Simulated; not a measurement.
Series CuX(IH): PBE0-D4/def2-TZVP single points on relaxed structures, gas phase. Binding counts from free atoms in the multiplicity of their measured ground term, without zero-point energy. Names give formal oxidation states. A dash marks a value that wasn't run or was left out as unsound. The structures are stationary points that may keep the symmetry of their start. Remarks come from the PBE and PBE0 runs and from stability tests at other levels; not every state was tested. HOMO above LUMO (over both spins in singlets and doublets, within one spin in higher multiplets; at PBE or PBE0), or a gap under 0.15 eV within one spin, warns that the state may not be the lowest or that an electron is smeared out.

| species | atoms | state | geometry | HOMO (eV) | LUMO (eV) | gap (eV) | vertical IE (eV) | vertical triplet (eV) | binding per atom (eV) | point group (within 0.1 Å) | remarks |
| --- | --- | --- | --- | --- | --- | --- | --- | --- | --- | --- | --- |
| Cu(IH)F (C3H4CuFN2) | 11 | singlet | PBE0-D4/def2-SVP | -6.13 | -0.47 | 5.67 | 8.16 | 3.98 | 4.33 | C2v | – |
| Cu(IH)(SH) (C3H5CuN2S) | 12 | singlet | r2SCAN-D4/def2-SVP | -5.15 | -0.55 | 4.60 | 7.18 | 3.87 | 4.15 | Cs | – |
| Cu(IH)(NCS) (C4H4CuN3S) | 13 | singlet | PBE-D4/def2-SVP | -5.48 | -1.09 | 4.40 | 7.40 | 4.01 | 4.55 | C2v | – |
| Cu(IH)(CF3) (C4H4CuF3N2) | 14 | singlet | PBE-D4/def2-SVP | -6.07 | -0.89 | 5.18 | 8.06 | 3.91 | 4.34 | – | gap within one spin near zero at PBE or PBE0 (+1 doublet), gap within one spin near zero at PBE or PBE0 (triplet) |
| Cu(IH)Ph (C9H9CuN2) | 21 | singlet | PBE-D4/def2-SVP | -5.52 | -0.58 | 4.94 | 7.11 | 3.65 | 4.80 | C2 | restricted SCF unstable in HF, gap within one spin near zero at PBE or PBE0 (+1 doublet), gap within one spin near zero at PBE or PBE0 (triplet) |

Estimate the rows for Cu(IH)(OH) (C3H5CuN2O) (singlet, r2SCAN-D4/def2-SVP geometry); Cu(IH)(SeMe) (C4H7CuN2Se) (singlet, PBE0-D4/def2-SVP geometry).


```
                  species  atoms    state            geometry  HOMO (eV)  LUMO (eV)  gap (eV)  vertical IE (eV)  vertical triplet (eV)  binding per atom (eV)  point group (within 0.1 Å)
   Cu(IH)(OH) (C3H5CuN2O)     12  singlet  r2SCAN-D4/def2-SVP      -5.49      -0.32      5.17              7.41                   3.78                   4.24                          Cs
Cu(IH)(SeMe) (C4H7CuN2Se)     15  singlet    PBE0-D4/def2-SVP      -4.58      -0.60      3.98              6.51                      –                   4.12                           –
```

The gap (eV) runs from 3.98 (Cu(IH)(SeMe)) to 5.67 (Cu(IH)F). The vertical IE (eV) runs from 6.51 (Cu(IH)(SeMe)) to 8.16 (Cu(IH)F). The vertical triplet (eV) runs from 3.65 (Cu(IH)Ph) to 4.01 (Cu(IH)(NCS)).

Wall times, where recorded: PBE-D4/def2-SVP relaxation (3 runs, 13 to 21 atoms), 4 to 20 s each on 4 threads; PBE0-D4/def2-SVP relaxation (2 runs, 11 to 15 atoms), 15 to 34 s each on 2 to 4 threads; PBE0-D4/def2-TZVP single point (21 runs, 11 to 21 atoms), 3.4 s to 2.4 min each on 2 to 4 threads; r2SCAN-D4/def2-SVP relaxation (2 runs, 12 atoms), 12 to 73 s each on 4 threads. They ran on various AMD EPYC, Arm Neoverse and Intel Xeon processors. Launch command of the longest: `dft run in.yaml --threads 4 --pin off --events-out ev --progress --plain --max-ram 6963MiB`. This isn't a like-for-like benchmark. The hosts were shared with other jobs. The program was a development build.
